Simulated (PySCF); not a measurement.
In(OH)3(OH2) (H₅InO₄), SMILES O.[OH][In]([OH])[OH] (of its parts, which are bonded in the computed structure), neutral, multiplicity 1.

The structure is a stationary point at PBE-D3(BJ)/def2-SVP. The structure was generated by enumeration; whether it is a known compound was not checked. The def2 effective core potentials stand for the cores of In; spin–orbit coupling is left out. One conformer was computed; it need not be the lowest.

Computed with TDDFT-PBE/def2-SVPD (PySCF).

Vertical excitations. The molecule is in vacuum.

| state | energy (eV) | λ (nm) | f | main pairs |
|---|---|---|---|---|
| S1 | 4.16 | 298 | 0.001 | HOMO→LUMO 99 % |
| S2 | 4.35 | 285 | 0.011 | HOMO−1→LUMO 90 % |
| S3 | 4.46 | 278 | 0.044 | HOMO−2→LUMO 90 % |
| S4 | 5.38 | 231 | 0.085 | HOMO−4→LUMO 74 %, HOMO−3→LUMO 16 % |
| S5 | 5.42 | 229 | 0.107 | HOMO−3→LUMO 71 %, HOMO−4→LUMO 14 % |
| S6 | 6.02 | 206 | 0.004 | HOMO−5→LUMO 89 % |
| S7 | 6.34 | 196 | 0.024 | HOMO→LUMO+1 64 %, HOMO→LUMO+2 26 % |
| S8 | 6.46 | 192 | 0.010 | HOMO−2→LUMO+1 53 %, HOMO−1→LUMO+1 37 % |
| S9 | 6.53 | 190 | 0.025 | HOMO−1→LUMO+1 37 %, HOMO−2→LUMO+1 33 %, HOMO−1→LUMO+2 18 % |
| S10 | 6.56 | 189 | 0.019 | HOMO→LUMO+2 60 %, HOMO→LUMO+3 11 %, HOMO→LUMO+1 10 % |
| T1 | 3.83 | 324 | 0 | HOMO→LUMO 99 % |
| T2 | 4.00 | 310 | 0 | HOMO−1→LUMO 95 % |
| T3 | 4.11 | 302 | 0 | HOMO−2→LUMO 95 % |
| T4 | 4.53 | 274 | 0 | HOMO−3→LUMO 94 % |
Triplets are in the Tamm–Dancoff approximation, which puts them higher than full response would, so one can lie above its singlet here.
